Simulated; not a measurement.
Values are calculated unless marked as measured or tabulated.
Species: Og. Configuration: [Rn] 5f14 6d10 7s2 7p6 (a chosen configuration; the ground configuration is not known). Level of theory: scalar-relativistic Kohn-Sham, exchange-only LDA, spin-polarised, spherical densities, point nucleus (a radial shooting solver on a logarithmic mesh with Libxc functionals).

Normalised radial functions P(r) = r R(r), r in bohr:

r               6p       7s       7p
0.0006835   0.0049   0.0762   0.0016
0.0009413   0.0079   0.0852   0.0026
0.001286    0.0126   0.0930   0.0042
0.001771    0.0201   0.0988   0.0066
0.002419    0.0314   0.1000   0.0104
0.003332    0.0492   0.0939   0.0163
0.004552    0.0749   0.0772   0.0247
0.006268    0.1123   0.0456   0.0371
0.008564    0.1601  -0.0007   0.0529
0.01179     0.2164  -0.0595   0.0715
0.01611     0.2636  -0.1133   0.0870
0.02219     0.2721  -0.1360   0.0898
0.03031     0.1970  -0.0930   0.0649
0.04174     0.0050   0.0273   0.0014
0.05703    -0.2432   0.1583  -0.0805
0.07853    -0.3685   0.1673  -0.1214
0.1073     -0.1480  -0.0263  -0.0477
0.1478      0.3324  -0.2432   0.1109
0.2019      0.4694  -0.1239   0.1525
0.278      -0.1254   0.2633  -0.0486
0.3798     -0.6974   0.2596  -0.2271
0.523      -0.2158  -0.2808  -0.0374
0.7145      0.8419  -0.4678   0.2970
0.9839      1.2175   0.1479   0.2490
1.344       0.7634   0.8064  -0.2061
1.851       0.2465   0.8501  -0.6206
2.529       0.0421   0.4800  -0.6795
3.483       0.0030   0.1550  -0.4738
4.758       0.0001   0.0287  -0.2310
6.552       0.0000   0.0024  -0.0732
8.951       0.0000   0.0001  -0.0146

6p: eigenvalue -110.51 eV, 4 radial nodes at r = 0.0420, 0.119, 0.264, 0.558 bohr, <r> = 1.00 bohr, 90 % of the charge inside 1.41 bohr. 7s: eigenvalue -27.584 eV, 6 radial nodes at r = 0.00853, 0.0393, 0.104, 0.224, 0.449, 0.928 bohr, <r> = 1.77 bohr, 90 % of the charge inside 2.53 bohr. 7p: eigenvalue -6.159 eV, 5 radial nodes at r = 0.0420, 0.119, 0.262, 0.540, 1.19 bohr, <r> = 2.73 bohr, 90 % of the charge inside 4.06 bohr.

Run time: the run behind this took 0.52 s of wall time on one thread (processor not recorded).
